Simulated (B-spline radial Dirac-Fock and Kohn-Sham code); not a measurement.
**Po 6p3/2: cross section and angular parameters**

System: the Po atom in the configuration [Xe] 4f14 5d10 6s2 6p4; threshold 7.07 eV (orbital energy of the model). Calculated with a radial atomic solver, using Dirac-Hartree-Slater photoionisation with a Latter tail; cross sections with all multipoles, angular parameters from the dipole term and its interference with E2.

For linearly polarised light dσ/dΩ = σ/(4π) [1 + β P₂(cos θ) + (δ + γ cos²θ) sin θ cos φ], with θ from the polarisation vector and φ the angle between the beam and the projection of the electron momentum on the plane normal to the polarisation.

```
hν (eV)  σ (kb)       β       γ       δ
   53.7     213   1.293   0.254  -0.022
     55     199   1.246   0.263  -0.023
     60     157   1.064   0.290  -0.027
     80    77.9   0.429   0.289  -0.029
   82.7    72.4   0.360   0.280  -0.029
   84.6    69.0   0.314   0.273  -0.028
    150    25.3  -0.233  -0.005   0.010
    158    23.6  -0.221  -0.023   0.014
    165    22.3  -0.204  -0.036   0.017
    186    19.1  -0.134  -0.060   0.025
    200    17.5  -0.078  -0.065   0.029
    202    17.3  -0.070  -0.066   0.030
    205    17.0  -0.057  -0.066   0.030
    280    11.8   0.261  -0.017   0.039
    300    10.9   0.335   0.005   0.039
    366    8.62   0.546   0.078   0.038
    453       ?       ?       ?       ?
    534    5.39   0.905   0.223   0.027
    585    4.78   0.980   0.252   0.024
    800    3.10   1.202   0.306   0.012
    889    2.66   1.266   0.308   0.008
   1100    1.94   1.380   0.288   0.003
   2000   0.751   1.610   0.106  -0.004
   2800   0.417   1.691  -0.006  -0.001
   3010   0.366   1.704  -0.023   0.000
   3720   0.247   1.736  -0.049   0.004
   7690  0.0554   1.770   0.258   0.017
   8400  0.0455   1.766   0.344   0.019
  12000  0.0199   1.736   0.798   0.028
  12100  0.0195   1.735   0.811   0.028
```

Q: Give the values at 453 eV.

A: σ = 6.65 kb, β = 0.758, γ = 0.163, δ = 0.033.
